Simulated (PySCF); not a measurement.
Two species compared at the same levels of theory.

First species: C4H2F5N.
InChI=1S/C4H2F5N/c5-3(6,2-1-10-2)4(7,8)9/h1H2

Second species: C₂H₁₀Ga₂O₂.
Structure used (PBE0-D3(BJ)/def2-SVP), in Å, numbered top down from 1:
```xyz
16
C2H10Ga2O2 angstrom
C      2.4803    0.7115   -0.1536
O      1.2175    0.2166    0.2219
Ga    -0.3441    1.3256    0.5991
O     -1.2217   -0.2122   -0.2267
C     -2.4856   -0.7098    0.1423
Ga     0.3396   -1.3339   -0.5756
H      2.4220    1.7841   -0.4055
H      2.8595    0.1800   -1.0426
H      3.2073    0.5838    0.6655
H     -0.2486    2.5596   -0.3644
H     -0.7581    1.3204    2.1112
H     -2.4047   -1.7313    0.5527
H     -3.1620   -0.7338   -0.7281
H     -2.9432   -0.0736    0.9178
H      0.7498   -1.3598   -2.0884
H      0.2424   -2.5433    0.4180
```

Levels: PBE0/def2-SVPD for dipole moment, HOMO energy, LUMO energy, HOMO–LUMO gap, static isotropic polarisability and electronic spatial extent ⟨r²⟩ about the centre of nuclear charge; TDDFT PBE0/def2-SVPD for lowest singlet excitation; PBE0-D3(BJ)/def2-SVP for rotational constant A and rotational constant C. Geometries: PBE0-D3(BJ)/def2-SVP. All species are isolated and taken at one optimised geometry, non-relativistic unless stated; the electronic structure was computed with PySCF and density fitting.

The conformers computed, where there is a choice (atom-mapped SMILES and torsion angles):
- `[F:1][C:2]([F:3])([F:4])[C:5]([F:6])([F:7])[C:8]1=[N:9][CH2:10]1`: F1–C2–C5–F6 58°, C2–C5–C8–N9 -5°

Values for the first species:

| Quantity | Value |
| --- | --- |
| Dipole moment | 1.88 D |
| HOMO energy | -8.86 eV |
| LUMO energy | -1.73 eV |
| HOMO–LUMO gap | 7.13 eV |
| Lowest singlet excitation | 5.11 eV |
| Static isotropic polarisability | 55.7 au |
| Electronic spatial extent ⟨r²⟩ about the centre of nuclear charge | 1187 bohr² |
| Rotational constant A | 2.089 GHz |
| Rotational constant C | 1.014 GHz |

Problem. Estimate the same properties for the second species, and the change in each.

Solution. 
```json
{"property": "dipole moment", "first": "1.88 D", "second": "0.02 D", "second less first": "-1.86 D"}
{"property": "HOMO energy", "first": "-8.86 eV", "second": "-7.65 eV", "second less first": "+1.21 eV"}
{"property": "LUMO energy", "first": "-1.73 eV", "second": "-0.48 eV", "second less first": "+1.25 eV"}
{"property": "HOMO–LUMO gap", "first": "7.13 eV", "second": "7.17 eV", "second less first": "+0.04 eV"}
{"property": "lowest singlet excitation", "first": "5.11 eV", "second": "5.95 eV", "second less first": "+0.84 eV"}
{"property": "static isotropic polarisability", "first": "55.7 au", "second": "90.6 au", "second less first": "+34.9 au"}
{"property": "electronic spatial extent ⟨r²⟩ about the centre of nuclear charge", "first": "1187 bohr²", "second": "1313 bohr²", "second less first": "+126 bohr²"}
{"property": "rotational constant A", "first": "2.089 GHz", "second": "1.833 GHz", "second less first": "-0.256 GHz"}
{"property": "rotational constant C", "first": "1.014 GHz", "second": "0.853 GHz", "second less first": "-0.161 GHz"}
```

On the first: The 6 singlets span 5.11 to 8.66 eV, and their oscillator strengths add up to 0.14. The polarisability is 8.25 Å³ as a volume (1 au = 0.148185 Å³), or 0.71 au for each of the 78 electrons.

On the second: No computed singlet falls in the visible range (750 to 380 nm, 1.65 to 3.26 eV); S1 lies 2.69 eV above its blue end. S1 lies 1.22 eV below the HOMO–LUMO gap; its leading configuration is HOMO→LUMO, weight 0.97. The calculation is non-relativistic and has no spin–orbit coupling, an omission that weighs most on gallium.

Wall time of the runs with 12 to 16 atoms in the input: TDDFT PBE0/def2-SVPD (2 runs), 94 s to 7.1 min each; PBE0-D3(BJ)/def2-SVP geometry optimisation (2 runs), 4.3 to 6.7 min each. They ran on one thread of Arm Neoverse N1 or Intel Xeon Platinum 8259CL. This isn't a like-for-like benchmark. The hosts were shared with other jobs, which can slow a run.
